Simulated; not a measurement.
Gas-phase electronic energies from the program, PBE0-D4/def2-TZVP geometries. CBS: MP2 limit from def2 TZ/QZ plus the TZ coupled-cluster correction, frozen cores. This one scheme is used for every species. Functionals use def2-TZVPP. B3LYP here is the variant with VWN-RPA as its local correlation; programs differ in this. For Br outer-core shells are correlated without core-valence functions, which leaves a few kJ/mol of doubt a bond. Scalar relativity is left out up to krypton. Each species was taken in one conformer, which may not be the lowest.

Reaction (ligand exchange at the Si–Br bond): `O[SiH](Br)O[SiH3]` + CH₃OH → `CO[SiH](O)O[SiH3]` + HBr

```json
{"level": "PBE-D4", "ΔE (kJ/mol)": "-3.6", "difference from CCSD(T)/CBS": "7.7"}
{"level": "r2SCAN-D4", "ΔE (kJ/mol)": "-11.9", "difference from CCSD(T)/CBS": "-0.6"}
{"level": "PBE0-D4", "ΔE (kJ/mol)": "-5.5", "difference from CCSD(T)/CBS": "5.8"}
{"level": "B3LYP-D4", "ΔE (kJ/mol)": "-15.5", "difference from CCSD(T)/CBS": "-4.2"}
{"level": "ωB97X-V", "ΔE (kJ/mol)": "-13.1", "difference from CCSD(T)/CBS": "-1.8"}
{"level": "ωB97M-V", "ΔE (kJ/mol)": "-12.6", "difference from CCSD(T)/CBS": "-1.3"}
{"level": "B2PLYP", "ΔE (kJ/mol)": "-15.7", "difference from CCSD(T)/CBS": "-4.4"}
{"level": "PBE", "ΔE (kJ/mol)": "-3.1", "difference from CCSD(T)/CBS": "8.2"}
{"level": "r2SCAN", "ΔE (kJ/mol)": "-11.1", "difference from CCSD(T)/CBS": "0.2"}
{"level": "PBE0", "ΔE (kJ/mol)": "-4.9", "difference from CCSD(T)/CBS": "6.4"}
{"level": "B3LYP", "ΔE (kJ/mol)": "-15.3", "difference from CCSD(T)/CBS": "-4.0"}
{"level": "HF/def2-TZVPP", "ΔE (kJ/mol)": "-20.9", "difference from CCSD(T)/CBS": "-9.6"}
{"level": "MP2/def2-TZVPP", "ΔE (kJ/mol)": "-12.5", "difference from CCSD(T)/CBS": "-1.2"}
{"level": "SCS-MP2/def2-TZVPP", "ΔE (kJ/mol)": "-16.3", "difference from CCSD(T)/CBS": "-5.0"}
{"level": "CCSD/def2-TZVPP", "ΔE (kJ/mol)": "-19.1", "difference from CCSD(T)/CBS": "-7.8"}
{"level": "CCSD(T)/def2-TZVPP", "ΔE (kJ/mol)": "-17.9", "difference from CCSD(T)/CBS": "-6.6"}
{"level": "HF/def2-QZVPP", "ΔE (kJ/mol)": "-22.4", "difference from CCSD(T)/CBS": "-11.1"}
{"level": "MP2/def2-QZVPP", "ΔE (kJ/mol)": "-9.2", "difference from CCSD(T)/CBS": "2.1"}
{"level": "SCS-MP2/def2-QZVPP", "ΔE (kJ/mol)": "-13.4", "difference from CCSD(T)/CBS": "-2.1"}
{"level": "HF/CBS(def2)", "ΔE (kJ/mol)": "-22.6", "difference from CCSD(T)/CBS": "-11.3"}
{"level": "MP2/CBS(def2)", "ΔE (kJ/mol)": "-5.9", "difference from CCSD(T)/CBS": "5.4"}
{"level": "CCSD/CBS(def2)", "ΔE (kJ/mol)": "-12.6", "difference from CCSD(T)/CBS": "-1.3"}
{"level": "CCSD(T)/CBS", "ΔE (kJ/mol)": "-11.3", "difference from CCSD(T)/CBS": "0"}
```

Largest T1 diagnostic among the species: 0.011.

In def2-TZVPP, CCSD(T) changes the Hartree–Fock value by +3.1 kJ/mol (the triples alone add +1.3 kJ/mol) and MP2 changes it by +8.5 kJ/mol.

CCSD(T)/CBS has its own doubt, a few kJ/mol and more with outer-core shells, so smaller differences from it don't rank the levels.

Wall-clock times of runs on species here (2 to 14 atoms): PBE-D4/def2-TZVPP single point (4 runs), 0.55 to 2.9 s each on 2 to 4 threads, plus one NVIDIA H100 GPU for one of the runs; B3LYP-D4/def2-TZVPP single point (4 runs), 0.55 to 5.5 s each on 2 to 4 threads, plus one NVIDIA H100 GPU for one of the runs; B97M-V/def2-TZVPP single point (3 runs), 1.4 to 7.5 s each on 2 to 4 threads; CCSD(T)/def2-TZVPP single point (4 runs), 0.89 s to 3.7 min each on 2 to 4 threads, plus one NVIDIA H100 GPU for one of the runs; PBE0-D4/def2-TZVP vibrational analysis (3 runs), 3.5 s to 3 min each on 2 to 4 threads; PBE0-D4/def2-TZVP relaxation (4 runs), 2.5 s to 4.5 min each on 2 to 4 threads, plus one NVIDIA H100 GPU for one of the runs. They ran on AMD EPYC 7B13 or AMD EPYC 7R13 (where recorded). Some hosts and some GPUs were shared with other jobs. The program was a development build.
